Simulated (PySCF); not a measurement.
Computed with PBE-D3(BJ)/def2-TZVP // r2SCAN-D4/def2-SVP run with PySCF. Isolated molecules, 0 K electronic values unless said otherwise. One relaxed conformer stands for a flexible species; it need not be the lowest. 

Reference species: [Co(H2O)2(NH3)4]3+ (lower singlet) (charge +3, multiplicity 1).

```yaml
coordination_number: 6
charge on the central atom (meta-Löwdin): 1.01 e
mean_distance_from_the_central_atom_to_its_bonded_neighbours: 1.978 Å
```

After one change: the coordination number stays essentially unchanged; the charge on the central atom (meta-Löwdin) decreases by 0.10 e; the mean distance from the central atom to its bonded neighbours rises by 0.026 Å.

**Question.** What was changed between the two runs? The new species is one of these.
(A) [Co(NH3)6]3+ (lower singlet)
(B) [Co(H2O)4(NH3)2]3+ (lower singlet)
(C) [Co(H2O)6]3+ (near-degenerate singlet)

**Answer.** A, [Co(NH3)6]3+ (lower singlet)
